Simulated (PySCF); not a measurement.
## ³³S chemical shifts

Computed data (PySCF): geometry from GFN2-xTB, PBE0/pcSseg-1 with gauge-including orbitals. No solvent model, non-relativistic, fast rotation and ring inversion assumed for equivalent nuclei, one computed conformer.

Shieldings were converted by a linear fit to measured shifts: ³³S (scatter 33.3 ppm rms vs sulfate, solution or neat liquid). A few per cent of atoms miss by over 2 rms, more outside the fitted compound classes.

(1) Give the ³³S shifts of `C#C[SiH2]/C(=C/SC)C(C)=O`.

(2) Match the shifts 726, 677, 510, -233, -303, -472 ppm to `CC(=S)C1=C[Si@H](O)C=CC1`, `C=C[Si@@H](F)C(C)(C)CS`, `CC(C)S[C@@H]1C[Si@H]1CF`, `CS/C(=C\C(C)C)[SiH2]F`, `CC(=S)C1=C[SiH2]C=CCO1`, `C[SiH2]c1ccc(C(C)=S)o1`.

Results:

(1) 
| compound | environment | δ (ppm) |
| --- | --- | --- |
| C#C[SiH2]/C(=C/SC)C(C)=O | sulfide sulfur | -244 |

(2) 726: CC(=S)C1=C[Si@H](O)C=CC1 (thione sulfur); 677: CC(=S)C1=C[SiH2]C=CCO1 (thione sulfur); 510: C[SiH2]c1ccc(C(C)=S)o1 (thione sulfur); -233: CC(C)S[C@@H]1C[Si@H]1CF (sulfide sulfur); -303: CS/C(=C\C(C)C)[SiH2]F (sulfide sulfur); -472: C=C[Si@@H](F)C(C)(C)CS (thiol sulfur).

Run times: 7 timed runs behind this (PBE0/pcSseg-1 NMR shielding; inputs of 20 to 22 atoms) needed 57 s to 3.2 min of wall time each (median 76 s), on one thread of various Arm Neoverse and Intel Xeon processors. The hosts were shared with other jobs.
